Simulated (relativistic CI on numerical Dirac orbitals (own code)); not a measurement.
Fm V: q coefficients and field-shift factors

Computed by Dirac-Coulomb-Breit CI, KLI orbitals optimised for each configuration, valence Slater integrals scaled by 0.85, P86 correlation energy added to each configuration, derivatives by finite differences, QED left out (own radial code, finite nucleus).

Configurations in the expansion (outside the closed core [Xe] 4f14 5d10): 5f¹⁰6s²6p⁶, 5f⁹6s²6p⁶7s, 5f¹²6s²6p⁴, 5f¹²6p⁶, 5f¹¹6s6p⁶. The list is cut by size and lacks configurations that can hold low levels.

With x = (α/α₀)² − 1 an excitation energy changes as ω = ω₀ + qx; K = 2q/ω₀ is the relative enhancement. Terms are leading LS components, so labels can repeat. The field-shift factor is F = δν/δ⟨r²⟩ for the transition from the lowest level.

Lowest level 5f¹⁰6s²6p⁶ ⁵I8.

```tsv
Level	ω₀ (cm⁻¹)	q (cm⁻¹)	F (GHz/fm²)
5f¹⁰6s²6p⁶ ³G5	12362.6	-1751	1.87
5f¹⁰6s²6p⁶ ⁵I7	12509.4	11260	5.89
5f¹⁰6s²6p⁶ ³D2	14955.6	-3029	1.99
5f¹⁰6s²6p⁶ ⁵I6	15283.2	4857	4.53
5f¹⁰6s²6p⁶ ⁵F4	20190.8	1630	4.48
5f¹⁰6s²6p⁶ ⁵I4	21608.6	4815	5.71
5f¹⁰6s²6p⁶ ⁵I5	22078.6	12730	8.2
5f¹⁰6s²6p⁶ ³K8	22193.0	7788	6.7
5f¹⁰6s²6p⁶ ⁵G6	24758.4	9868	7.7
5f¹⁰6s²6p⁶ ⁵S2	25274.3	7529	7.17
5f¹⁰6s²6p⁶ ³G4	25926.1	5161	6.58
5f¹⁰6s²6p⁶ ⁵F3	26741.9	10130	8.24
5f¹⁰6s²6p⁶ ³D1	27545.5	9301	8.19
5f¹⁰6s²6p⁶ ⁵G5	28837.1	11340	8.91
5f¹⁰6s²6p⁶ ³L9	29600.9	8117	8.21
5f¹⁰6s²6p⁶ ³F2	30859.4	4542	7.39
5f¹⁰6s²6p⁶ ³K7	30901.2	11390	9.5
5f¹⁰6s²6p⁶ ⁵I4	32217.4	11390	9.69
5f¹⁰6s²6p⁶ ⁵G3	33452.4	9370	9.34
5f¹⁰6s²6p⁶ ³H6	34134.8	15810	11.4
5f¹⁰6s²6p⁶ ³M10	35042.0	8491	9.32
5f¹⁰6s²6p⁶ ⁵G5	36403.7	16670	12
5f¹⁰6s²6p⁶ ³K6	36729.9	13040	11.1
```

At this charge configurations can still be misplaced by up to about 7 % of their energy. Levels and lines within the n = 5 or 6 shells can be off by up to 10 % or somewhat more, and those that change n by about 2 %, since core polarisation is missing.

(1) Which transition from the lowest level has the largest |K|?

## Answers

(1) 5f¹⁰6s²6p⁶ ⁵I7 at 12509.4 cm⁻¹, K = 1.8.
